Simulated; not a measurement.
Reactions of `[SiH3]C1=NCO1`.

Gas-phase electronic energies from the program, PBE0-D4/def2-TZVP geometries. CCSD(T)/CBS is the MP2 limit (def2-TZVPP, def2-QZVPP) plus CCSD(T) − MP2 in def2-TZVPP, frozen cores. This one scheme is used for every species. One conformer a species, not always the lowest.

```csv
reaction,HF/CBS(def2) (kcal/mol),CCSD(T)/CBS(def2) (kcal/mol)
`[SiH3]C1=NCO1` → `NC1=C[SiH2]O1`,-46.6,-44.6
`[SiH3]C1=NCO1` → `O[SiH2]C1=NC1`,-29.9,-29.2
`[SiH3]C1=NCO1` → `C1=NCO1` + `[SiH2]`,50.2,55.2
`[SiH3]C1=NCO1` + `CC[SiH2]N` → `CC[SiH](N)[SiH3]` + `C1=NCO1`,1.9,-0.5
`[SiH3]C1=NCO1` + H–F → `FC1=NCO1` + SiH₄,3.3,11.8
```

Largest T1 diagnostic: 0.015, for `C1=NCO1`.

Wall times of runs on species here: PBE0-D4/def2-TZVP vibrational analysis (8 runs), 0.9 s to 2.3 min each. They ran on 2 to 4 threads of various AMD EPYC and Arm Neoverse processors (where recorded), plus one NVIDIA H100 GPU for one of the runs. Some shared hosts and GPUs; development build.
